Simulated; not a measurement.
The numbers below are computed, except where a source is named.
The silver ion Ag23+, 24 electrons, occupied as [Ar] 3d6. Code: a radial shooting solver on a logarithmic mesh with Libxc functionals. Model: Dirac Kohn-Sham, PBE, spin-unpolarised, spherical densities, finite nucleus; open shells fill j = l - 1/2 first; Fermi nuclear charge, rms radius 4.5454 fm.

Normalised radial functions P(r) = r R(r) (large component), r in bohr:

| r | 2p1/2 | 3s1/2 | 4s1/2 |
|---|---|---|---|
| 0.002218 | 0.0287 | 0.2249 | 0.1258 |
| 0.003205 | 0.0491 | 0.3022 | 0.1690 |
| 0.004593 | 0.0848 | 0.3944 | 0.2205 |
| 0.006637 | 0.1501 | 0.4999 | 0.2794 |
| 0.009513 | 0.2629 | 0.5974 | 0.3336 |
| 0.01374 | 0.4612 | 0.6554 | 0.3653 |
| 0.01986 | 0.7862 | 0.6099 | 0.3384 |
| 0.02846 | 1.2621 | 0.3892 | 0.2124 |
| 0.04113 | 1.8947 | -0.0662 | -0.0453 |
| 0.05895 | 2.5214 | -0.6580 | -0.3755 |
| 0.08517 | 2.8648 | -1.0843 | -0.5956 |
| 0.1221 | 2.5850 | -0.8278 | -0.4007 |
| 0.1764 | 1.6784 | 0.3214 | 0.2953 |
| 0.2548 | 0.6877 | 1.6186 | 0.8764 |
| 0.3653 | 0.1541 | 1.8514 | 0.3923 |
| 0.5278 | 0.0136 | 0.9999 | -0.9409 |
| 0.7564 | 0.0004 | 0.2431 | -1.4044 |
| 1.093 | 0.0000 | 0.0190 | -0.6383 |
| 1.567 | 0.0000 | 0.0003 | -0.0905 |
| 2.263 | 0.0000 | 0.0000 | -0.0025 |

2p1/2: eigenvalue -4310.8 eV, 0 radial nodes, <r> = 0.114 bohr, 90 % of the charge inside 0.186 bohr. 3s1/2: eigenvalue -1432.7 eV, 2 radial nodes at r = 0.0393, 0.162 bohr, <r> = 0.351 bohr, 90 % of the charge inside 0.514 bohr. 4s1/2 (empty): eigenvalue -673.37 eV, 3 radial nodes at r = 0.0390, 0.154, 0.410 bohr, <r> = 0.714 bohr, 90 % of the charge inside 1.01 bohr.

The calculation behind this needed 0.08 s of wall time on one thread (processor not recorded).
